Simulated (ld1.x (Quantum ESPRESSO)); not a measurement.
# Pseudopotential generation for Nb: PAW, PBE, scalar-relativistic.

niobium, PAW, made with ld1.x (Quantum ESPRESSO) 7.5 (PBE, scalar-relativistic). Core [Ar] 3d10, reference 4s2 4p6 4d4 5s0 5p0 (charge +1). Waves: 4s (bound): rcut 0.45, rcutus 0.60 bohr; 5s (bound, empty): rcut 0.45, rcutus 0.60 bohr; 4p (bound): rcut 1.70, rcutus 1.80 bohr; 5p (bound, empty): rcut 1.70, rcutus 1.80 bohr; 4d (bound): rcut 2.20, rcutus 2.75 bohr; 4d channel at -0.25 Ry: rcut 2.20, rcutus 2.75 bohr. Local part: all-electron potential smoothed inside 2.70 bohr (lloc = -2). Core correction: Bessel-smoothed model core, default radius (core density twice the valence density). Augmentation charge: PSQ, inside the norm-conserving radii.

**Question.** Does this generation succeed?

**Answer.** No. ld1.x (Quantum ESPRESSO) 7.5 stopped with "new_paw_hamiltonian: negative rho": the spherical valence density built from the smooth waves and the augmentation charge turned negative at some radius.

Cost: the run behind this lasted 0.17 s of wall time on one thread (processor not recorded).
